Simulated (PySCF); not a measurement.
A species of formula C7H13PS has this rotational fingerprint, computed with PBE0/pcSseg-1 in PySCF (dipole) on a GFN2-xTB geometry, gas phase:

```
Rotational constants : A = 1417, B = 838.5, C = 616.0 MHz
Dipole components    : |μa| = 2.06 D, |μb| = 4.46 D, |μc| = 0.45 D
Inertial defect      : -138.83 u·Å²
κ                    : -0.44
```

Question: Which structure is it? (One computed conformer of each.)
A. `[CH3:1][P:2](=[S:3])([CH:4]1[CH2:5][CH2:6]1)[CH:7]1[CH2:8][CH2:9]1` with C1–P2–C4–C5 -94°, C1–P2–C7–C8 86°
B. `[CH3:1][CH2:2][C:3]1=[CH:4][CH2:5][CH2:6][P@:7]1([CH3:8])=[S:9]` with C1–C2–C3–C4 -133°, C3–C4–C5–C6 17°, C4–C5–C6–P7 -23°, C5–C6–P7–C8 -88°, C2–C3–P7–C6 165°
C. `CC#C[P@@H](=S)C(C)(C)C`

Answer: C. It is CC#C[P@@H](=S)C(C)(C)C, an asymmetric top, point group C1. The candidates at the same level (rigid rotor, commonest isotopes):

| SMILES | A (MHz) | B (MHz) | C (MHz) | μa (D) | μb (D) | μc (D) | Δ (u·Å²) | point group | rotor |
| --- | --- | --- | --- | --- | --- | --- | --- | --- | --- |
| CC#C[P@@H](=S)C(C)(C)C | 1417 | 838.5 | 616.0 | 2.06 | 4.46 | 0.45 | -138.83 | C1 | asymmetric top |
| CCC1=CCC[P@]1(C)=S | 1266 | 1220 | 838.8 | 4.15 | 1.59 | 2.04 | -210.94 | C1 | asymmetric top |
| CP(=S)(C1CC1)C1CC1 | 1581 | 939.6 | 888.0 | 0.02 | 2.57 | 3.50 | -288.35 | near Cs | asymmetric top |

`CCC1=CCC[P@]1(C)=S` has B 45 % too high; `CP(=S)(C1CC1)C1CC1` has C 44 % too high. No structure here is proved a minimum.

Run times: 3 timed runs behind this (PBE0/pcSseg-1 NMR shielding; inputs of 22 atoms) needed 47 s to 1.9 min of wall time each, on one thread of Arm Neoverse N1 or Arm Neoverse V2. The hosts were shared with other jobs.
